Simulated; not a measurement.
Stepwise reaction of `C=[CH][AlH2]` with hydrogen fluoride, as a gas-phase model of exchange steps in deposition or etching. ΔE in kJ/mol; ΔG adds harmonic PBE0-D4 terms to CCSD(T)/CBS, at 1 bar.

Calculated with an electronic-structure code (gas phase, PBE0-D4/def2-TZVP geometries, no zero-point term in ΔE). CCSD(T)/CBS is the MP2 limit (def2-TZVPP, def2-QZVPP) plus CCSD(T) − MP2 in def2-TZVPP, frozen cores. This one scheme is used for every species. Functionals use def2-TZVPP. B3LYP here is the variant with VWN-RPA as its local correlation; programs differ in this. One conformer a species, not always the lowest.

```csv
step,reaction,PBE-D4,B3LYP-D4,ωB97M-V,CCSD(T)/CBS,ΔG(500 K)
1,`C=[CH][AlH2]` + H–F → `C=[CH][AlH][F]` + H₂,-170.5,-177.6,-175.9,-174.9,-172.1
```

**Question.** Give the row of step 2, `C=[CH][AlH][F]` + H–F → `C=[CH][Al]([F])[F]` + H₂. (An estimate is asked.)

**Answer.** Computed: 
```tsv
step	reaction	PBE-D4	B3LYP-D4	ωB97M-V	CCSD(T)/CBS	ΔG(500 K)
2	`C=[CH][AlH][F]` + H–F → `C=[CH][Al]([F])[F]` + H₂	-161.8	-169.7	-166.7	-167.2	-163.5
```

**Question.** By hand: ΔE of the 2 steps together at CCSD(T)/CBS.

**Answer.** (-174.9) + (-167.2) = -342.1 kJ/mol, or -171.1 kJ/mol a step.

In ΔE each step is higher than the one before. All are downhill at CCSD(T)/CBS. ΔG lies between -172.1 and -163.5 kJ/mol a step. PBE-D4 differs from CCSD(T)/CBS by 4.4 to 5.4 kJ/mol a step. Isolated molecules leave out the surface, adducts and barriers. Largest T1 diagnostic: 0.013.

Wall times of runs on species here (2 to 8 atoms): CCSD(T)/def2-QZVPP single point (2 runs), 0.15 to 0.75 s each; B3LYP-D4/def2-TZVPP single point (5 runs), 0.1 to 4.4 s each; PBE0-D4/def2-TZVP relaxation (5 runs), 0.15 to 22 s each; PBE0-D4/def2-TZVP vibrational analysis (5 runs), 0.15 s to 1.9 min each. They ran on 2 threads (processor not recorded). The program was a development build.
